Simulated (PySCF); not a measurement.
**Trend along the sixth-period p block: MO molecules**

r²SCAN with double-zeta basis sets in PySCF, for the lowest determinant that a PBE0 search found; no spin–orbit coupling. De refers to high-spin ground-configuration atoms. A positive dipole means M(−)O(+).

| M | basis | state (unpaired electrons) | Re (Å) | ωe (cm⁻¹) | De (eV) | μ (D) |
| --- | --- | --- | --- | --- | --- | --- |
| Tl | cc-pVDZ-PP/cc-pVDZ | doublet (π ↑) | 2.197 | 472 | 3.20 | -3.03 |
| Pb | def2-SVP | singlet (closed shell) | 1.943 | 754 | 4.67 | -4.18 |
| At | def2-SVP | doublet (π ↑) | 2.044 | 591 | 2.12 | -2.79 |

The shortest bond is that of PbO (1.943 Å), the longest that of TlO (2.197 Å). PbO is bound most strongly (4.67 eV) and AtO least (2.12 eV).

The rows differ in basis set, which adds steps of its own.

The state changes along the series, so neighbouring rows are not always alike in their bonding.

These are scalar-relativistic numbers at best; spin–orbit coupling would shift them, the dissociation energy most. States were picked by a PBE0 search and need not be the measured ground states.
